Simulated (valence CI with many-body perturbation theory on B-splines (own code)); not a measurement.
**Cn XLI: calculated level list**

Calculated by valence CI with perturbative core correlation (CI+MBPT): four valence electrons over a frozen Dirac-Fock core [Xe] 4f14, a basis of 7 s, 7 p, 8 d, 6 f, 4 g, 1 h functions for each j, with the one-electron correlation potential Σ1, the two-electron term Σ2, the three-electron term Σ3, Breit, model QED; selected CI, second order for the rest, scaled by the run's own slope (own B-spline code, finite nucleus).

No measured spectrum was set against this ion. As an estimate, large intervals hold to a few tenths of a per cent, small ones and those within an open d or f shell to about a per cent. The list stops below the first excitations out of the core. Only levels of the ground parity were solved; by the run's estimate the other parity begins above the list, which can be wrong where configurations are misplaced. The start configuration was taken from a lighter ion of the sequence.

Levels 1 to 31 of 31, with energies above the lowest level, (5d3/2^4) J=0. "Leading %" is the weight of the configuration and term that name the level; weights of strongly mixed levels are sums over their largest components and can fall short, so below about 35 % the name and the second component can differ from the true leading terms, or belong to a minority configuration. In the jj column 3d3/2^4 stands for four electrons in 3d with j = 3/2. Lifetimes count E1, E2, E3, M1 and M2 decay at the calculated energies, and are blank where another channel may lead or the interval is too uncertain; long ones can be off by a factor of two.

```
No.  Configuration  Term  J  E (cm⁻¹)  Leading %      g  Lifetime               Leading jj
  1            5d⁴    ³P  0         0         61                            5d3/2^4 (99 %)
  2            5d⁴    ⁵D  1    298530         54  1.497   1.62 μs     5d3/2^3 5d5/2 (99 %)
  3            5d⁴    ³F  4    332980         27  1.056               5d3/2^3 5d5/2 (99 %)
  4            5d⁴    ⁵D  2    340510         24  1.178    290 μs     5d3/2^3 5d5/2 (98 %)
  5            5d⁴    ³F  3    348150         32  1.097               5d3/2^3 5d5/2 (99 %)
  6            5d⁴    ⁵D  2    619290         60  1.345    978 ns   5d3/2^2 5d5/2^2 (99 %)
  7            5d⁴    ⁵D  0    620940         68           744 ns   5d3/2^2 5d5/2^2 (99 %)
  8            5d⁴    ³H  4    631120         40  1.138   1.61 μs   5d3/2^2 5d5/2^2 (99 %)
  9            5d⁴    ⁵D  3    633840         48  1.199   1.61 μs   5d3/2^2 5d5/2^2 (98 %)
 10            5d⁴    ³H  5    646030         65  1.087   3.32 μs  5d3/2^2 5d5/2^2 (100 %)
 11            5d⁴    ¹I  6    656440         56  1.069   1.61 ms  5d3/2^2 5d5/2^2 (100 %)
 12            5d⁴    ³D  1    657280         46  1.034   1.80 μs   5d3/2^2 5d5/2^2 (99 %)
 13            5d⁴    ³F  3    664260         45  1.046   2.60 μs   5d3/2^2 5d5/2^2 (99 %)
 14            5d⁴    ³G  4    669480         50  1.036   8.02 μs   5d3/2^2 5d5/2^2 (99 %)
 15            5d⁴    ³F  2    671870         34  1.069   5.25 μs   5d3/2^2 5d5/2^2 (99 %)
 16            5d⁴    ³F  2    704300         54  0.964   1.59 μs   5d3/2^2 5d5/2^2 (99 %)
 17            5d⁴    ³F  4    716810         64  1.174   5.79 μs   5d3/2^2 5d5/2^2 (99 %)
 18            5d⁴    ¹D  2    750140         52  1.083   26.8 μs   5d3/2^2 5d5/2^2 (98 %)
 19            5d⁴    ¹S  0    794760         57          6.54 μs   5d3/2^2 5d5/2^2 (97 %)
 20            5d⁴    ⁵D  4    953590         43  1.186    821 ns     5d3/2 5d5/2^3 (99 %)
 21            5d⁴    ³F  3    955350         38  1.238    739 ns     5d3/2 5d5/2^3 (99 %)
 22            5d⁴    ³D  1    968200         42  1.070    616 ns     5d3/2 5d5/2^3 (99 %)
 23            5d⁴    ³G  5    975450         65  1.139   1.46 μs    5d3/2 5d5/2^3 (100 %)
 24            5d⁴    ³H  6    978520         56  1.090   1.78 μs    5d3/2 5d5/2^3 (100 %)
 25            5d⁴    ³F  2    993480         45  1.055    975 ns     5d3/2 5d5/2^3 (99 %)
 26            5d⁴    ³D  3    999320         36  1.087   1.27 μs     5d3/2 5d5/2^3 (99 %)
 27            5d⁴    ¹S  0   1016600         65          1.63 μs     5d3/2 5d5/2^3 (96 %)
 28            5d⁴    ³P  1   1034100         85  1.385   1.08 μs     5d3/2 5d5/2^3 (99 %)
 29            5d⁴    ³F  3   1036400         62  1.059   1.47 μs    5d3/2 5d5/2^3 (100 %)
 30            5d⁴    ¹G  4   1039100         60  1.055   1.46 μs     5d3/2 5d5/2^3 (99 %)
 31            5d⁴    ¹D  2   1045200         51  1.122   1.52 μs     5d3/2 5d5/2^3 (97 %)
```

The ionisation energy to 5d³ ²D3/2 of the next ion comes out as 1492.3 eV. All 31 levels together are meant to be complete up to 1062600 cm⁻¹.

The run behind this took 1.8 min of wall time on one thread of Arm Neoverse N1. The host was shared, so the time is rough.
